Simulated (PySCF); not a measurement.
Spinor energies of Fr⁵¹⁺ (francium, charge +51)

Start: [Kr]. Calculated with PySCF 2.14 in an uncontracted even-tempered set (18 s from 3.3 bohr⁻², ratio 2.6; 16 p from 4.3 bohr⁻², ratio 2.6; 11 d from 4.3 bohr⁻², ratio 2.6; 5 f from 4.4 bohr⁻², ratio 2.8): generalised Hartree-Fock with the X2C-1e Hamiltonian and a Gaussian nucleus; spin-orbit coupling (SO) screened by Boettger's factors.

```tsv
spinor shell	electrons	ε, screened SO (eV)	weight of nominal j (screened SO)	rms radius, screened SO (bohr)
1s1/2	2	-104402.4	1.000	0.0166
2s1/2	2	-21473.4	1.000	0.0671
2p1/2	2	-20749.9	1.000	0.0565
2p3/2	4	-17831.8	1.000	0.0653
3s1/2	2	-7305.2	1.000	0.169
3p1/2	2	-6985.6	1.000	0.161
3p3/2	4	-6290.8	1.000	0.177
3d3/2	4	-5790.5	1.000	0.154
3d5/2	6	-5645.1	1.000	0.158
4s1/2	2	-3424.3	1.000	0.342
4p1/2	2	-3275.0	1.000	0.337
4p3/2	4	-3048.7	1.000	0.361
```

| quantity | screened SO |
| --- | --- |
| E (hartree) | -22381.74686 |
| M_J | 0 |
| ⟨J²⟩ | 0.000 |
| ⟨L²⟩ | 0.165 |
| ⟨S²⟩ | 0.165 |

Breit and QED terms are absent; they matter most for the inner s and p1/2 levels.

Densities and radii are taken from the X2C orbitals without a picture-change correction, which distorts them close to the nucleus.

Cost: the PySCF run behind this took 15 s (wall time) on one thread of Arm Neoverse V2. The host was shared with other jobs, which can slow a run. Work shared with other runs, such as the integrals, isn't counted.
